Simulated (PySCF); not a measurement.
Spectra and structures to be paired. Method: TDDFT CAM-B3LYP/def2-SVPD, vertical, gas phase, core orbitals frozen in the response (PySCF 2.14.0, density-fitted response routines). Geometries: GFN2-xTB; one conformer of each isolated species. Triplets are in the Tamm–Dancoff approximation.

A. `ClCC1=C[C@@H](Cl)C(Cl)=C1`
B. `C(#CC)[C@@H]1N[SiH2]NC1`
C. `CC(=O)OCC#N`
D. `Cc1ccno1`
E. `CC(=O)CC#N`

Lowest singlet levels (six at most, fewer where fewer were computed) with oscillator strengths:

1. 4.13 eV (f 0.048); 5.88 eV (f 0.005); 5.90 eV (f 0.010); 6.20 eV (f 0.010); 6.41 eV (f 0.089); 6.48 eV (f 0.036); T1 2.56 eV
2. 5.99 eV (f 0.001); 7.44 eV (f 0.001); 7.84 eV (f 0.044); 8.10 eV (f 0.014); 8.35 eV (f 0.001); 8.42 eV (f 0.111); T1 5.48 eV
3. 6.46 eV (f 0.190); 6.50 eV (f 0.006); 7.07 eV (f 0.003); 7.33 eV (f 0.014); 7.99 eV (f 0.002); 8.28 eV (f 0.015); T1 4.23 eV
4. 4.52 eV (f 0.000); 7.32 eV (f 0.012); 7.57 eV (f 0.003); 7.78 eV (f 0.014); 7.97 eV (f 0.032); 8.37 eV (f 0.022); T1 3.94 eV
5. 5.92 eV (f 0.004); 6.13 eV (f 0.011); 6.29 eV (f 0.011); 6.43 eV (f 0.008); 6.56 eV (f 0.001); 6.77 eV (f 0.002); T1 5.48 eV

Question: Match each spectrum to its molecule.

Answer: 1 = A, 2 = C, 3 = D, 4 = E, 5 = B.
- A: S1 at 4.13 eV, HOMO→LUMO (98%); Löwdin shares by element: HOMO carbon 58% or more, chlorine 16% or more (atoms not listed hold the other 26%); LUMO carbon 46% or more, chlorine 14% or more (atoms not listed hold the other 40%); HOMO -8.16 and LUMO -0.96 eV.
- B: S1 at 5.92 eV, HOMO→LUMO+1 (83%); Löwdin shares by element: HOMO nitrogen 45% or more, carbon 15% or more, silicon 9% (atoms not listed hold the other 30%); LUMO carbon 35% or more, silicon 16% (atoms not listed hold the other 49%); HOMO -7.97 and LUMO 1.18 eV.
- C: S1 at 5.99 eV, HOMO→LUMO+1 (95%); S1 has the pattern of n→π* at C=O; HOMO -10.22 and LUMO 0.70 eV.
- D: S1 at 6.46 eV, HOMO→LUMO (93%); Löwdin shares by element: HOMO carbon 57% or more, nitrogen 26% (atoms not listed hold the other 17%); LUMO carbon 37% or more, nitrogen 22%, oxygen 16% (atoms not listed hold the other 26%); HOMO -8.75 and LUMO 0.78 eV; point group Cs.
- E: S1 at 4.52 eV, HOMO→LUMO (92%); S1 has the pattern of n→π* at C=O; HOMO -9.55 and LUMO -0.10 eV.
B and C have S1 within 0.07 eV of each other; their strongest listed levels stand at 6.29 eV (f 0.011) and 8.42 eV (f 0.111).

Time and hardware: 5 timed runs behind this (TDDFT CAM-B3LYP/def2-SVPD; inputs of 11 to 18 atoms) took 23 s to 2.1 min of wall time each (median 32 s), on one thread of various Arm Neoverse and Intel Xeon processors (where recorded). Some hosts were shared with other jobs, which can slow a run.
